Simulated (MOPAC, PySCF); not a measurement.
A series of substituents X on one scaffold: silaethenyl-X. Isolated molecules, 0 K electronic values unless said otherwise. One relaxed conformer stands for each flexible species; it need not be the lowest. Strings in code marks are SMILES.

Quantity: vertical ionisation energy (energy after one electron is removed minus that of the parent at the parent's geometry), in eV.

Level 1: ωB97X-D3(BJ)/def2-TZVP // PBE0-D3(BJ)/def2-TZVP (PySCF)
Level 2: minus the HOMO energy of B3LYP/6-31G* // PBE0-D3(BJ)/def2-TZVP (PySCF)
Level 3: minus the HOMO energy of PBE-D3(BJ)/def2-TZVP // PBE0-D3(BJ)/def2-TZVP (PySCF)
Level 4: minus the HOMO energy of PM3 // PBE0-D3(BJ)/def2-TZVP (MOPAC)

```csv
species,level 1,level 2,level 3,level 4
`C=[SiH]C`,8.31,5.81,(withheld),8.38
`C=[SiH]NC` (C–Si–N–C torsion 0°),(withheld),5.05,4.57,7.48
`B[SiH]=C`,(withheld),6.45,6.06,8.99
```

Task: Complete the blanks.

Result: 
- `C=[SiH]C`, level 3: 5.27
- `C=[SiH]NC` (C–Si–N–C torsion 0°), level 1: 7.68
- `B[SiH]=C`, level 1: 8.71
